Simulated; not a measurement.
Ionisation ladder of neon, from Ne to Ne9+. Each ion is in the ground configuration listed by NIST, and IE = E(next ion) - E(this ion), with E = 0 for the bare nucleus. All-electron calculation, Dirac Kohn-Sham, relativistic LDA (MacDonald-Vosko exchange, VWN5 correlation), spin-unpolarised, spherical densities, finite nucleus; open shells fill j = l - 1/2 first; Fermi nuclear charge, rms radius 3.0055 fm. Program: a radial shooting solver on a logarithmic mesh with Libxc functionals.

| species | configuration | IE, Delta-SCF (eV) | <r> HOMO (bohr) | IE, NIST (eV) | kind | error (eV) |
|---|---|---|---|---|---|---|
| Ne | [Ne] | 22.623 | 0.983 | 21.565 | exp. | +1.058 |
| Ne+ | [He] 2s2 2p5 | 43.363 | 0.884 | 40.963 | exp. | +2.400 |
| Ne2+ | [He] 2s2 2p4 | 67.472 | 0.812 | 63.423 | exp. | +4.049 |
| Ne3+ | [He] 2s2 2p3 | 94.622 | 0.755 | 97.190 | semi-emp. | -2.568 |
| Ne4+ | [He] 2s2 2p2 | 124.75 | 0.706 | 126.25 | exp. | -1.5 |
| Ne5+ | [He] 2s2 2p1 | 157.23 | 0.666 | 157.93 | exp. | -0.7 |
| Ne6+ | [He] 2s2 | 206.95 | 0.710 | 207.27 | exp. | -0.3 |
| Ne7+ | [He] 2s1 | 236.44 | 0.689 | 239.10 | semi-emp. | -2.7 |
| Ne8+ | [He] | 1201.1 | 0.157 | 1195.8 | theory | +5.2 |
| Ne9+ | 1s1 | 1337.7 | 0.152 | 1362.2 | theory | -24.5 |

Reference values: NIST Atomic Spectra Database (exp. = measured, semi-emp. = semi-empirical, theory = theoretical value adopted there). The ionisation energy per charge of the ion left behind rises most, in proportion, at Ne8+ ([He]), from 29.555 to 133.45 eV. Against the entries that are not theoretical the mean signed error is +1.5 % and the largest +6.4 %. Spin polarisation and multiplet splitting are left out, so open shells lie too high by an amount that depends on their filling.

Beside tabulated values, note that spin-unpolarised runs miss the spin-polarisation part of the exchange energy of open shells.

Run times: 10 timed runs behind this took 0.01 to 0.05 s of wall time each (median 0.04 s), on one thread (processor not recorded).
